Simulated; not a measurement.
Correlation energies from several functionals, in hartree. Species: Rh4+ [Kr] 4d5; Md55+ [Kr] 4d10; Sr [Kr] 5s2; Fe3+ [Ar] 3d5; Mg [Ne] 3s2. All-electron calculation, non-relativistic Kohn-Sham, exchange-only B88, spin-polarised, spherical densities, point nucleus. Program: a radial shooting solver on a logarithmic mesh with Libxc functionals. Every spin shell is full or empty, so the densities are truly spherical. Functionals are evaluated on that one density, not self-consistently.

| functional | Rh4+ | Md55+ | Sr | Fe3+ | Mg |
|---|---|---|---|---|---|
| PW92 | -3.9646 | -5.9358 | -3.4394 | -2.0222 | -0.88675 |
| VWN5 | -3.9829 | -5.9548 | -3.4545 | -2.0325 | -0.89086 |
| PZ | -3.9559 | -5.9567 | -3.4378 | -2.0102 | -0.88416 |
| Wigner | -2.1118 | -2.5618 | -1.9964 | -1.1356 | -0.60421 |
| PBE | -2.1573 | -2.9639 | -1.8465 | -1.0253 | -0.40781 |
| LYP | -2.0680 | -2.6517 | -1.8341 | -1.0524 | -0.46019 |
| P86 | -2.4445 | -3.6949 | -2.1103 | -1.1607 | -0.46224 |
| PW91 | -2.3418 | -3.3177 | -2.0035 | -1.1217 | -0.44741 |
| OP (B88) | -2.0060 | -2.6624 | -1.7650 | -1.0189 | -0.44311 |
| TPSS | -2.1590 | -2.9670 | -1.8509 | -1.0292 | -0.41241 |
| revTPSS | -2.1838 | -2.9829 | -1.8807 | -1.0460 | -0.42583 |
| B95 | -2.6358 | -4.2106 | -2.2295 | -1.2254 | -0.46808 |

Run times: 5 timed runs behind this needed 0.18 to 0.28 s of wall time each (median 0.25 s), on one thread (processor not recorded).
